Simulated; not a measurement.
Values are calculated unless marked as measured or tabulated.
Polarisability of the francium ion Fr2+, [Hg] 6p5, at imaginary frequency. Code: a radial shooting solver on a logarithmic mesh with Libxc functionals. Model: scalar-relativistic Kohn-Sham, LDA (Slater exchange, Perdew-Wang correlation), spin-polarised, spherical densities, finite nucleus; open shells are filled with parallel spins first (spin-orbit coupling, left out, can overturn this in heavy ions); Fermi nuclear charge, rms radius 5.6951 fm. Response by self-consistent Sternheimer equations with the Hartree and adiabatic LDA kernel, the relativistic mass of each level held fixed and spin-orbit coupling left out.

w (hartree)  alpha1(iw) (bohr^3)
0.00266                    14.64
0.0143                     14.64
0.0360                     14.61
0.0697                     14.50
0.118                      14.25
0.186                      13.72
0.280                      12.72
0.413                      11.09
0.605                      8.855
0.892                      6.345
1.35                       4.072
2.12                       2.350
3.59                       1.175
6.94                      0.4453
17.5                      0.1045

Static values: alpha1 = 14.64 bohr^3 (2.170 angstrom^3; uncoupled 24.46). C6 = 129.0, triple-dipole C9 = 1341 atomic units. One-pole (London) frequency 4 C6 / (3 alpha1^2) = 0.802 hartree, against 0.983 for minus the highest occupied eigenvalue.

The run behind this took 2.2 s of wall time on one thread (processor not recorded).
